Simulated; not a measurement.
Reactions of H8Si2Sn, SMILES `[SiH3][SnH2][SiH3]`.

Program: an electronic-structure code. Geometries: PBE0-D4/def2-TZVP. ΔE: electronic, gas phase. CCSD(T)/CBS adds triple-zeta CCSD(T) − MP2 to the extrapolated MP2 energy (def2 sets, frozen cores). This one scheme is used for every species. DFT in def2-TZVPP. B3LYP here is the variant with VWN-RPA as its local correlation; programs differ in this. def2 core potentials past Kr. For Sn outer-core shells are correlated without core-valence functions, which leaves a few kJ/mol of doubt a bond. Scalar relativity is left out up to krypton. One conformer a species, not always the lowest.

```
                                                                                reaction  PBE0-D4 (kJ/mol)  B2PLYP (kJ/mol)  CCSD/CBS(def2) (kJ/mol)  B3LYP-D4 (kJ/mol)  CCSD(T)/CBS(def2) (kJ/mol)
       `[SiH3][SnH2][SiH3]` + `CO[CH2][ZnH]` → `[SiH3]O[CH2][ZnH]` + `[CH3][SnH2][SiH3]`              -100             -118                     -120               -112                        -119
                 `[SiH3][SnH2][SiH3]` + `BN[SiH3]` → `BN([SiH3])[SiH3]` + `[SiH3][SnH3]`                 3               -6                       -7                 -6                          -6
                 `[SiH3][SnH2][SiH3]` + `OC(F)(F)F` → `FC(F)(F)O[SiH3]` + `[SiH3][SnH3]`               -37              -56                      -52                -53                         -49
         `[SiH3][SnH2][SiH3]` + `B[Si](O)(F)Cl` → `B[Si](F)(Cl)O[SiH3]` + `[SiH3][SnH3]`               -57              -75                      -72                -73                         -69
               `[SiH3][SnH2][SiH3]` + `BB1OCC1O` → `[BH2][SnH2][SiH3]` + `OC1COB1[SiH3]`                42               39                       39                 42                          38
              `[SiH3][SnH2][SiH3]` + `CO[SiH2]S` → `[SiH3][SnH2][SH]` + `CO[SiH2][SiH3]`                38               38                       38                 35                          39
                       `[SiH3][SnH2][SiH3]` + `NC(O)O` → `OC(O)N[SiH3]` + `[SiH3][SnH3]`                 3               -9                       -5                 -7                          -3
       `[SiH3][SnH2][SiH3]` + `O[SiH](F)CCl` → `[SiH3][SnH2][CH2]Cl` + `O[SiH](F)[SiH3]`                70               68                       68                 67                          67
`[SiH3][SnH2][SiH3]` + `[OH][Al]([SH])[Cl]` → `[SiH3][O][Al]([SH])[Cl]` + `[SiH3][SnH3]`               -61              -80                      -77                -77                         -73
             `[SiH3][SnH2][SiH3]` + `CCO[SiH3]` → `C[CH2][SnH2][SiH3]` + `[SiH3]O[SiH3]`              -109             -127                     -132               -121                        -131
```

Largest T1 diagnostic: 0.015, for `OC1COB1[SiH3]`.

Wall-clock times of runs on species here (6 to 14 atoms): PBE0-D4/def2-TZVPP single point (27 runs), 1 to 6 s each on 2 to 4 threads, plus one NVIDIA H100 GPU for one of the runs; B3LYP-D4/def2-TZVPP single point (27 runs), 1.3 to 12 s each on 2 to 4 threads, plus one NVIDIA H100 GPU for one of the runs; PBE0-D4/def2-TZVP relaxation (27 runs), 6.5 s to 7.6 min each on 2 to 4 threads, plus one NVIDIA H100 GPU for 2 of the runs; CCSD(T)/def2-TZVPP single point (25 runs), 2 s to 19 min each on 2 to 4 threads, plus one NVIDIA H100 GPU for 2 of the runs; PBE0-D4/def2-TZVP vibrational analysis (21 runs), 32 s to 5.4 min each on 2 to 4 threads, plus one NVIDIA H100 GPU for one of the runs. They ran on various AMD EPYC and Arm Neoverse processors (where recorded). Some hosts and some GPUs were shared, and the program was a development build.
